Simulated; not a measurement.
Values are calculated unless marked as measured or tabulated.
Charge is removed step by step from the 6p down level of the thorium ion Th2+, starting from [Hg] 5f1 6p(up 3, down 3) 6d1. Level of theory: non-relativistic Kohn-Sham, BLYP, spin-polarised, spherical densities, point nucleus; open shells are filled with parallel spins first (spin-orbit coupling, left out, can overturn this in heavy ions); relativity is left out, which matters for an element this heavy (a radial shooting solver on a logarithmic mesh with Libxc functionals).

| removed (e) | E - E(0) (eV) | eigenvalue (eV) | E minus straight line (eV) |
|---|---|---|---|
| 0 | 0.000 | -31.929 | 0.000 |
| 0.1 | 3.241 | -32.902 | -0.447 |
| 0.2 | 6.581 | -33.883 | -0.796 |
| 0.3 | 10.018 | -34.869 | -1.047 |
| 0.4 | 13.555 | -35.862 | -1.199 |
| 0.5 | 17.191 | -36.860 | -1.251 |
| 0.6 | 20.927 | -37.865 | -1.204 |
| 0.7 | 24.764 | -38.874 | -1.055 |
| 0.8 | 28.702 | -39.890 | -0.805 |
| 0.9 | 32.742 | -40.910 | -0.454 |
| 1 | 36.884 | -41.935 | 0.000 |

Removing the whole electron costs 36.884 eV by Delta-SCF, against 31.929 eV from minus the eigenvalue at the starting occupation. Slater's transition state (half an electron removed) gives 36.860 eV. Integrating minus the eigenvalue over the occupation (Janak's theorem) gives 36.884 eV. The mean slope of the eigenvalue, de/dn, is 10.0 eV per electron.

Time and hardware: 11 timed runs behind this took 0.27 to 0.29 s of wall time each (median 0.28 s), on one thread (processor not recorded).
